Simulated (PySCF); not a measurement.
A TDDFT job was run through a driver script with this input:

```
{"job": {"kind": "uv", "xc": "CAM-B3LYP", "basis": "def2-SVPD", "nstates": 8, "ntriplets": 3}, "charge": 0, "multiplicity": 1}
C     -1.470166     2.494457    -0.827612
C     -0.980301     1.549925    -0.266610
Si    -0.171153     0.113639     0.583052
Si     2.106956    -0.075613     0.177780
C     -1.128654    -1.383696    -0.155009
Br    -0.598956    -3.021124     0.778273
H     -1.911182     3.317797    -1.312908
H     -0.600142     0.182274     1.990935
H      2.869089     0.154917     1.406067
H      2.464018    -1.399147    -0.338387
H      2.531849     0.919526    -0.810273
H     -2.206156    -1.301551    -0.035798
H     -0.909589    -1.550918    -1.207239
```

Its output, with some lines taken out ([cut]):

```
coarse grid: 53000 points
cycle   1  E = -3271.0547508585  dE = -7.520e-01  |g| = 3.514e-01  |ddm| = 7.898e+00
cycle   2  E = -3271.0750523623  dE = -2.030e-02  |g| = 2.485e-01  |ddm| = 1.692e+00
cycle   3  E = -3271.0919804967  dE = -1.693e-02  |g| = 5.917e-02  |ddm| = 4.743e-01
cycle   4  E = -3271.0927483728  dE = -7.679e-04  |g| = 2.812e-02  |ddm| = 1.688e-01
cycle   5  E = -3271.0929281962  dE = -1.798e-04  |g| = 1.033e-02  |ddm| = 6.728e-02
cycle   6  E = -3271.0929541446  dE = -2.595e-05  |g| = 2.836e-03  |ddm| = 2.286e-02
cycle   7  E = -3271.0929563794  dE = -2.235e-06  |g| = 6.123e-04  |ddm| = 5.270e-03
final grid: 108160 points
cycle   8  E = -3271.0929089728  dE = -2.436e-08  |g| = 6.831e-04  |ddm| = 3.039e-03
cycle   9  E = -3271.0929088808  dE =  9.198e-08  |g| = 9.331e-04  |ddm| = 1.961e-03
cycle  10  E = -3271.0929091022  dE = -2.214e-07  |g| = 1.120e-04  |ddm| = 1.103e-03
cycle  11  E = -3271.0929091055  dE = -3.234e-09  |g| = 2.072e-05  |ddm| = 1.701e-04
cycle  12  E = -3271.0929091056  dE = -1.810e-10  |g| = 9.622e-06  |ddm| = 5.621e-05
converged SCF energy = -3271.0929091056

[cut]

Singlet excitations
state   eV       nm        f      main configurations
[cut]
[cut]
  3   6.0109    206.3   0.00060   H-1->L 0.50, H-1->L+2 0.11, H-2->L 0.09
  4   6.2338    198.9   0.00547   H-3->L 0.32, H-2->L+1 0.12
  5   6.2656    197.9   0.00698   H-3->L+1 0.16, H-3->L+2 0.15, H->L+1 0.13
  6   6.8036    182.2   0.01443   H->L+1 0.36, H->L+2 0.23, H->L 0.15
  7   7.0838    175.0   0.01061   H->L+3 0.31, H->L+1 0.16, H-4->L 0.10
[cut]

[cut]
```

Method used: TDDFT CAM-B3LYP/def2-SVPD, vertical, gas phase, core orbitals frozen in the response in PySCF. Isolated species at its GFN2-xTB geometry (one conformer only). GFN2-xTB frequencies show an imaginary mode (30i cm⁻¹), so this geometry is no minimum at that level. The CAM-B3LYP/def2-SVPD calculation is non-relativistic and has no spin–orbit coupling, an omission that weighs most on bromine.

Q: Restore the lines that were cut, in order.

A: 
```
Static polarisability (au): isotropic 111.758, principal 87.593 108.595 139.085
  1   5.7552    215.4   0.02606   H->L 0.65, H->L+1 0.09
  2   5.9093    209.8   0.00233   H-2->L 0.52, H-1->L 0.11
  8   7.1503    173.4   0.03438   H-2->L+1 0.17, H-1->L+1 0.17, H-1->L+2 0.13
Triplet excitations (Tamm-Dancoff, eV): 4.9605 5.1924 5.3746
```

Q: How many basis functions and electrons does this run hold?

A: 205 basis functions for 88 electrons in 44 doubly occupied orbitals.

Q: Which orbital energies lie behind H and L?

A: HOMO -9.06 eV and LUMO 0.07 eV, a gap of 9.12 eV; state 1 differs from that by -3.37 eV.

Q: How much of the mean polarisability do the listed states account for?

A: The sum over states Σ f/ΔE² (ΔE in hartree) gives 1.77 au, 2% of the total; the rest comes from higher roots of the same response equations.

Q: Write the structure that the coordinates describe.

A: `C#C[Si@H]([SiH3])CBr` (C3H7BrSi2), point group C1.

The SCF starts on a coarse grid; the energy jumps when the final grid takes over, and dE counts afresh there. H and L stand for HOMO and LUMO.

Shape of the structure used: `[CH:1]#[C:2][Si@H:3]([SiH3:4])[CH2:5][Br:6]`: C2–Si3–C5–Br6 -173°.

Timing: the TDDFT CAM-B3LYP/def2-SVPD run behind this (13 atoms in its input) took 88 s on one thread of Arm Neoverse N1, with a peak memory of 0.94 GiB. The host was shared with other jobs, which can slow a run.
